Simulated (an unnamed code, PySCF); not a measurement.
CH4ClFOSi (SMILES C[Si](O)(F)Cl), singlet, at a GFN2-xTB geometry. Base run: PySCF with CASSCF(6,5)/6-31G.

Here is a job for PySCF.
```python
from pyscf import gto, scf, mcscf
import numpy

mol = gto.M(
    atom='''
C     1.81735461   -0.21866015   -0.83844100
Si    0.02387902   -0.03582524   -0.30013472
O    -0.80361666   -1.27148829   -0.92179333
F    -0.60863701    1.31479787   -0.92437027
Cl   -0.24383575    0.13431794    1.68462948
H     2.26238760   -1.12210451   -0.43402277
H     2.41651681    0.62433788   -0.50661122
H     1.88658865   -0.27153849   -1.92037907
H    -1.75205276   -1.36186000   -0.85147704
''',
    basis='6-31g',
    verbose=4,
)

mf = scf.RHF(mol)
mf.kernel()
mc = mcscf.CASSCF(mf, 5, 6)
mc.fix_spin_(ss=0.0)
mc.kernel()
occ = numpy.linalg.eigvalsh(mc.fcisolver.make_rdm1(mc.ci, mc.ncas, mc.nelecas))[::-1]
ss = mc.fcisolver.spin_square(mc.ci, mc.ncas, mc.nelecas)[0]
print('natural occupations', occ.round(4), ' <S^2>', round(ss, 4))
```

Programs used: unnamed code, PySCF; a row that names a program was run with it.

The base run was repeated with changes; each row names its change, and settings that it needs were set with it.

```
change                                                ΔE vs base (mEh)       natural occupations  <S^2> of the state        outcome
----------------------------------------------------  ----------------  ------------------------  ------------------  -------------
base                                                             0.000  2.00 1.99 1.98 0.02 0.01                0.00      converged
fix_spin_ = off                                                  0.000  2.00 1.99 1.98 0.02 0.01                0.00      converged
active space = 4 electrons, 5 orbitals                          -0.066  1.99 1.98 0.02 0.01 0.00                0.00      converged
start = MP2 natural orbitals                                   -26.249  2.00 1.98 1.98 0.02 0.02                0.00      converged
solver = newton                                                  0.000  2.00 1.99 1.98 0.02 0.01                0.00      converged
active space = 2 electrons, 3 orbitals                               …                         …                0.00      converged
active space = 8 electrons, 8 orbitals                               -                         -                   -  not converged
orbitals = fixed (CASCI); correction = SC-NEVPT2                     …                         …                0.00      converged
active space = 6 electrons, 6 orbitals                               …                         …                0.00      converged
correction = SC-NEVPT2                                          -410.0  2.00 1.99 1.98 0.02 0.01                0.00      converged
code = unnamed; correction = SC-NEVPT2, all electrons            -410.1                         -                   -      converged
```

Some entries are withheld; supply them.


- active space = 2 electrons, 3 orbitals, ΔE vs base (mEh): 6.040
- active space = 2 electrons, 3 orbitals, natural occupations: 1.98 0.02 0.00
- orbitals = fixed (CASCI); correction = SC-NEVPT2, ΔE vs base (mEh): -414.4
- orbitals = fixed (CASCI); correction = SC-NEVPT2, natural occupations: 2.00 2.00 2.00 0.00 0.00
- active space = 6 electrons, 6 orbitals, ΔE vs base (mEh): -13.561
- active space = 6 electrons, 6 orbitals, natural occupations: 1.99 1.99 1.98 0.02 0.01 0.01

Active orbitals are taken around the Fermi level unless the row says otherwise; CASSCF can end in different local minima, and two programs can end on different orbitals. State-averaged rows give the lowest state.

The unnamed code warned in this series: other orbitals give a lower active-space energy.
